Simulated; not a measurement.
Reactions of `O[Si](F)(Cl)Br`.

Gas-phase electronic energies from the program, PBE0-D4/def2-TZVP geometries. CCSD(T)/CBS adds triple-zeta CCSD(T) − MP2 to the extrapolated MP2 energy (def2 sets, frozen cores). This one scheme is used for every species, atoms too. DFT in def2-TZVPP. No spin–orbit coupling; open shells (•) take unrestricted orbitals. Spin–orbit coupling would lower the free atoms: clearly for Br. Bonds to Br are less sure, by a few kJ/mol each and by 10 to 20 or more in all where they break to atoms, as the def2 sets lack core-valence functions. Scalar relativity is left out up to krypton. One conformer a species, not always the lowest.

```
                                             reaction  B2PLYP (kJ/mol)  PBE-D4 (kJ/mol)
      `O[Si](F)(Cl)Br` + NH₃ → `N[Si](F)(Cl)Br` + H₂O               40               36
               `O[Si](F)(Cl)Br` → Br• + `O[Si](F)Cl`•              408              415
         `O[Si](F)(Cl)Br` + H₂ → `O[SiH](Cl)Br` + H–F              121              114
       `O[Si](F)(Cl)Br` + H₂O → `O[Si](O)(F)Cl` + HBr              -31              -17
      `O[Si](F)(Cl)Br` + CH₄ → `C[Si](F)(Cl)Br` + H₂O              103               89
      `O[Si](F)(Cl)Br` + H–F → `F[Si](F)(Cl)Br` + H₂O              -35              -32
   `O[Si](F)(Cl)Br` + CH₃NH₂ → `CN[Si](O)(F)Cl` + HBr               12               17
`O[Si](F)(Cl)Br` + SiH₄ → `O[Si]([SiH3])(Cl)Br` + H–F              149              118
      `O[Si](F)(Cl)Br` + HCl → `O[Si](F)(Cl)Cl` + HBr              -10               -7
      `O[Si](F)(Cl)Br` + NH₃ → `N[Si](O)(Cl)Br` + H–F               79               70
```

Question: Give the CCSD(T)/CBS values in the same order. (Estimate.)

Answer: Computed: 36, 439, 119, -22, 95, -33, 13, 139, -6, 72 kJ/mol.

Largest T1 diagnostic: 0.013, for `O[Si](F)Cl`•.

Wall times of runs on species here (2 to 11 atoms): PBE-D4/def2-TZVPP single point (20 runs), 0.1 to 11 s each on 2 to 4 threads; PBE0-D4/def2-TZVP vibrational analysis (18 runs), 0.15 s to 4.7 min each on 2 to 4 threads, plus one NVIDIA H100 GPU for one of the runs. They ran on various AMD EPYC and Arm Neoverse processors (where recorded). Some hosts and some GPUs were shared, so the times are rough. The program was a development build.
